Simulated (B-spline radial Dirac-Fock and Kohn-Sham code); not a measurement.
# Form factor and incoherent scattering function of Po⁶⁴⁺

System: the Po⁶⁴⁺ ion in the configuration [Ar] 3d2.

Method: Dirac-Fock orbitals of the configuration average with a finite nucleus. Computed with a radial B-spline solver. f₀ is the Fourier transform of the spherical electron density, S the Waller-Hartree incoherent function, and s = sin θ/λ. The electron scattering factor follows from the Mott-Bethe formula f_e = 0.023934 Å⁻¹·(Z − f₀)/s².

```
s (Å⁻¹)      f₀      S  f_e (Å)
      0  20.000  0.000        –
   0.04  19.996  0.004  957.416
   0.05  19.994  0.006  612.766
   0.06  19.992  0.009  425.549
   0.08  19.985  0.015  239.396
    0.1  19.977  0.024  153.233
   0.12  19.966  0.034  106.429
   0.14  19.954  0.047   78.208
   0.17  19.933  0.069   53.058
    0.2  19.907  0.095   38.350
   0.25  19.855  0.148   24.564
    0.3  19.792  0.213   17.075
   0.36  19.701  0.305   11.874
   0.44  19.556  0.452    7.967
   0.53  19.361  0.649    5.508
   0.64  19.078  0.930    3.794
   0.78  18.654  1.347    2.571
   0.94  18.091  1.892    1.785
   1.14  17.289  2.648    1.229
   1.38  16.220  3.624    0.852
   1.67  14.843  4.835    0.593
   2.02  13.167  6.254    0.415
   2.45  11.250  7.840    0.290
```

f₀ starts at the number of electrons, 20. The sum of ⟨r²⟩ over the electrons is 0.3163 bohr². For an ion f_e diverges as s goes to zero, because of the net charge.
